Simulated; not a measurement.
Born–Oppenheimer molecular dynamics of BBrFH3 (6 atoms, charge 0, multiplicity 1). It starts at the highest image of a converged band, a first-order saddle point between two minima.

Theory: RKS B3LYP-D4/def2-SVP.

```
ensemble                      : NVE (velocity Verlet)
time step                     : 0.5 fs
steps asked                   : 200
starting velocities drawn for : 300 K
seed                          : 6902
```

First frame:

```xyz
6
Properties=species:S:1:pos:R:3
B 0.025 0.156 0.112
H 0.020 -0.202 1.375
F 1.180 -0.120 -0.477
H -1.046 -0.020 -0.392
Br 0.002 2.409 0.699
H 0.077 0.863 1.408
```

Q: What does the run give?

A: All steps were run.

```yaml
steps_done: 200
time_covered: 100 fs
mean_temperature_over_the_second_half: 1262 K
spread_of_the_potential_energy_over_the_second_half: 6.1 meV per atom
mean_potential_energy_of_the_second_half_above_the_start: -82.8 meV per atom
```

The conserved energy stayed within 0.14 meV per atom of its start (net change 0.083 meV per atom), so the integration is sound. The kinetic energy rose, since the run started high on the potential surface and went downhill. It ends in pieces (BFH2 + BrH), so much of that is their flight and rotation, not heat. A run of 0.1 ps of so small a system gives no equilibrium averages. The orbitals stay closed-shell, which can raise the energy where a bond breaks towards radicals; this wasn't checked here.

Q: What happens to the structure?

A: Between its relaxed ends the band would form B1–Br5, H2–H6 and break B1–H2, Br5–H6. These pairs go: B1–Br5 2.33 → 4.46 Å, H2–H6 1.07 → 6.24 Å, B1–H2 1.31 → 1.26 Å, Br5–H6 1.70 → 1.50 Å. In the last frame they stand as before the step (other bonds may differ from the relaxed reactants and products). It ends as BFH2 + BrH. Pairs count as bonded within 1.25 times the sum of covalent radii (0.12 Å more for H–H). The details hang on the random start.

Q: How do temperature and energy run in time?

A: 
```csv
time (fs),T (K),potential energy less start (eV),conserved less start (meV/atom)
0,300,0.000,0.00
3,186,0.059,0.09
6,179,0.063,0.06
9,246,0.028,0.08
12,389,-0.046,0.01
15,415,-0.059,0.09
18,622,-0.167,0.01
21,730,-0.222,0.03
24,815,-0.266,0.08
27,1029,-0.377,-0.03
30,1043,-0.384,0.08
33,1214,-0.473,-0.05
36,1150,-0.439,0.09
39,1314,-0.524,-0.01
42,1340,-0.537,0.05
45,1391,-0.564,-0.01
48,1332,-0.534,0.04
51,1310,-0.522,0.06
54,1395,-0.566,-0.03
57,1312,-0.523,0.08
60,1356,-0.546,-0.04
63,1198,-0.464,0.11
66,1345,-0.541,-0.06
69,1209,-0.469,0.13
72,1341,-0.539,-0.09
75,1161,-0.444,0.12
78,1285,-0.509,-0.03
81,1191,-0.460,0.09
84,1281,-0.507,-0.06
87,1181,-0.455,0.07
90,1218,-0.475,0.03
93,1237,-0.484,0.00
96,1200,-0.465,0.04
99,1223,-0.477,0.01
```

The run took 9.6 min on 1 thread of Intel(R) Xeon(R) Platinum 8259CL CPU @ 2.50GHz (Skylake/Cascade Lake) (shared host), peak memory 0.16 GiB.
